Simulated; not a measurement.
Compare A (`N[Si]1(O)C[SiH2]1`) with its isomer B (`N[SiH2]C1O[SiH2]1`).

Computed with an electronic-structure code on PBE0-D4/def2-TZVP structures; ΔE is electronic, products minus reactants. CCSD(T)/CBS adds triple-zeta CCSD(T) − MP2 to the extrapolated MP2 energy (def2 sets, frozen cores). DFT in def2-TZVPP. B3LYP here is the variant with VWN-RPA as its local correlation; programs differ in this. One conformer a species, not always the lowest.

Task: Which is lower in electronic energy at CCSD(T)/CBS, and by how much? (An estimate is asked.)

Result: Computed: A, by 108.1 kJ/mol.

Task: Give E(B) − E(A) in kJ/mol with ωB97M-V, PBE0-D4, MP2/def2-TZVPP, B3LYP, CCSD/def2-TZVPP, CCSD(T)/def2-TZVPP, B2PLYP. (Estimate.)

Result: the program gave: ωB97M-V 106.7, PBE0-D4 120.6, MP2/def2-TZVPP 107.3, B3LYP 102.2, CCSD/def2-TZVPP 105.9, CCSD(T)/def2-TZVPP 106.0, B2PLYP 102.6. None reverses the order clearly.

Largest T1 diagnostic: 0.013.

In def2-TZVPP, CCSD(T) changes the Hartree–Fock value by +9.8 kJ/mol (the triples alone add +0.1 kJ/mol) and MP2 changes it by +11.1 kJ/mol. From PBE to PBE0 (25 % exact exchange), in def2-TZVPP and without D4, E(B) − E(A) moves by +5.2 kJ/mol.

Wall times of runs on species here (12 atoms): PBE0-D4/def2-TZVPP single point (2 runs), 3 to 3.6 s each; PBE0-D4/def2-TZVP vibrational analysis, 10 min. They ran on 4 threads of Arm Neoverse V2 or Intel Xeon Platinum 8259CL (where recorded). Some hosts were shared, so the times are rough. The program was a development build.
